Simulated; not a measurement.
The numbers below are computed, except where a source is named.
Problem. Isoelectronic series with 10 electrons, each ion in its NIST ground configuration. Level of theory: Dirac Kohn-Sham, PBE, spin-unpolarised, spherical densities, point nucleus (a radial shooting solver on a logarithmic mesh with Libxc functionals). Total energies (hartree) and mean radii <r> (bohr):

ion,configuration,E (hartree),2p3/2,2p1/2,2s1/2,1s1/2
Pr49+,[Ne],-6742.4976,0.09022,0.08425,0.1006,0.02407
Ho57+,[Ne],-8895.9466,0.07831,0.07149,0.08600,0.02072
Re65+,[Ne],-11413.3887,0.06906,0.06134,0.07435,0.01801
Pa81+,[Ne],-17728.2405,0.05556,0.04586,0.05662,0.01384
Es89+,[Ne],-21672.8663,0.05046,0.03963,0.04954,0.01215
Bh97+,[Ne],-26307.6551,0.04613,0.03401,0.04319,0.01061

Estimate the row of Bi73+ ([Ne]).

Solution. E (hartree) -14337.5517; 2p3/2 0.06164; 2p1/2 0.05297; 2s1/2 0.06476; 1s1/2 0.01577.

Time and hardware: 7 timed runs behind this took 0.04 s of wall time each, on one thread (processor not recorded).
